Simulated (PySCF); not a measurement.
HBeClSe, singlet, at a GFN2-xTB geometry (such geometries of metal compounds can be far from the true shape).

PySCF was given this input:
```python
from pyscf import gto, scf, solvent

mol = gto.M(
    atom='''
Be    0.601806   -0.366904   -0.215820
Cl    2.056936   -1.096279   -0.855643
Se   -1.051599    0.596704    0.410346
H    -1.620788   -0.183567    1.457435
''',
    basis='6-31g*',
    charge=0,
    spin=0,
    verbose=4,
)

mf = scf.RHF(mol)
mf = mf.PCM()
mf.with_solvent.method = 'C-PCM'
mf.with_solvent.eps = 78.3553
mf.kernel()
mf.analyze()
```

Give the total energy at the level PySCF with HF/6-31G*, C-PCM(water).

-2874.367936 Ha

Estimate the HOMO energy that HF/6-31G*, C-PCM(water) returns for this input.

-9.62 eV

Estimate the dipole moment that HF/6-31G*, C-PCM(water) returns for this input.

1.40 D
